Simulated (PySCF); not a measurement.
HIn, charge +1, doublet, at the geometry of the source list (a state made from the parent by changing its charge; the spin is typed, not shown lowest) (core potentials on In).

The PySCF input:
```python
from pyscf import gto, scf, dft, solvent

mol = gto.M(
    atom='''
In    0.58030000    0.14420000   -0.78290000
H    -0.58030000   -0.14420000    0.78290000
''',
    basis='def2-svp',
    ecp={'In': 'def2-svp'},
    charge=1,
    spin=1,
    verbose=4,
)

mf = dft.UKS(mol)
mf.xc = 'pbe'
mf = mf.PCM()
mf.with_solvent.method = 'IEF-PCM'
mf.with_solvent.eps = 78.3553
mf.kernel()
```

What is the computed Mulliken (on the basis functions themselves) charges in atom order (PySCF with PBE/def2-SVP, IEF-PCM(water))?

In1 0.92, H2 0.08

What is the computed <S^2> (PBE/def2-SVP, IEF-PCM(water))?

0.758

Give the nuclear repulsion energy at the level PBE/def2-SVP, IEF-PCM(water).

5.6403 Eh

These values belong to the state on which the SCF converged, which isn't shown to be the lowest.
